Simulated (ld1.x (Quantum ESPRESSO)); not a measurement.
Logarithmic derivatives: Ag, RRKJ

* Element: Ag
* Generator: ld1.x (Quantum ESPRESSO) 7.5
* Type: norm-conserving RRKJ (Kleinman–Bylander form)
* Functional: LDA (PZ)
* Relativity: fully relativistic
* Frozen core: [Ar] 3d10
* Valence charge: 19
* Reference configuration: 4s2 4p6 4d10 5s0 5p0 (charge +1)
* Partial waves: 4s (bound): rc 1.20 bohr; 4p (bound): rc 1.45 bohr; 4d (bound): rc 1.50 bohr
* Local potential: the d channel
* Core correction: none
* rho0: 0.005

Open shells are filled in proportion to 2j + 1 (rel_dist='average').

The phase is arctan(r·u′/u) with u = r·R(r), unwrapped; energies in Ry, scanned from -10 to 5 Ry. A pole is an energy at which the radial function vanishes at the test radius. The pseudo phase is shifted by a multiple of π to meet the all-electron one at the reference energy, and phase errors are pseudo minus all-electron; the curves can meet again beyond the range given. Levels narrower than the energy grid can be missing from the lists of poles.

```json
{"channel": "s", "radius (bohr)": "1.66", "reference energy (Ry)": "-7.59", "poles, all-electron": "-7.06", "poles, pseudo": "-7.06", "unbroken range about the reference energy with phases within 0.05 rad": "the whole range", "phase error 1 Ry above the reference energy (rad)": "+0.000"}
{"channel": "p1/2", "radius (bohr)": "1.66", "reference energy (Ry)": "-5.18", "poles, all-electron": "-4.39", "poles, pseudo": "-4.39", "unbroken range about the reference energy with phases within 0.05 rad": "below 2.2", "phase error 1 Ry above the reference energy (rad)": "-0.000"}
{"channel": "p3/2", "radius (bohr)": "1.66", "reference energy (Ry)": "-4.80", "poles, all-electron": "-3.89", "poles, pseudo": "-3.89", "unbroken range about the reference energy with phases within 0.05 rad": "below 2.4", "phase error 1 Ry above the reference energy (rad)": "-0.000"}
{"channel": "d3/2", "radius (bohr)": "1.66", "reference energy (Ry)": "-1.20", "poles, all-electron": "0.67", "poles, pseudo": "0.74", "unbroken range about the reference energy with phases within 0.05 rad": "above -1.4", "phase error 1 Ry above the reference energy (rad)": "+0.012"}
{"channel": "d5/2", "radius (bohr)": "1.66", "reference energy (Ry)": "-1.15", "poles, all-electron": "0.77", "poles, pseudo": "0.74", "unbroken range about the reference energy with phases within 0.05 rad": "the whole range", "phase error 1 Ry above the reference energy (rad)": "-0.007"}
```

The potential misses its own reference levels by up to 0.3 eV.

Phases in the p3/2 channel:

| E (Ry) | all-electron | pseudo |
| --- | --- | --- |
| -10.00 | 1.331 | 1.330 |
| -9.52 | 1.318 | 1.318 |
| -9.04 | 1.304 | 1.304 |
| -8.56 | 1.286 | 1.286 |
| -8.08 | 1.263 | 1.262 |
| -7.60 | 1.231 | 1.231 |
| -7.12 | 1.185 | 1.184 |
| -6.64 | 1.108 | 1.108 |
| -6.16 | 0.956 | 0.955 |
| -5.68 | 0.526 | 0.524 |
| -5.20 | -0.652 | -0.652 |
| -4.72 | -1.292 | -1.292 |
| -4.24 | -1.495 | -1.495 |
| -3.76 | -1.591 | -1.591 |
| -3.28 | -1.649 | -1.650 |
| -2.80 | -1.691 | -1.692 |
| -2.32 | -1.724 | -1.726 |
| -1.84 | -1.754 | -1.756 |
| -1.36 | -1.782 | -1.784 |
| -0.88 | -1.810 | -1.814 |
| -0.40 | -1.840 | -1.845 |
| 0.08 | -1.873 | -1.880 |
| 0.56 | -1.911 | -1.921 |
| 1.04 | -1.956 | -1.970 |
| 1.52 | -2.013 | -2.034 |
| 2.00 | -2.085 | -2.119 |
| 2.48 | -2.184 | -2.237 |
| 2.96 | -2.322 | -2.413 |
| 3.44 | -2.525 | -2.681 |
| 3.92 | -2.821 | -3.062 |
| 4.40 | -3.203 | -3.492 |
| 4.88 | -3.587 | -3.844 |

Time and hardware: the run behind this needed 3.7 s of wall time on one thread (processor not recorded).
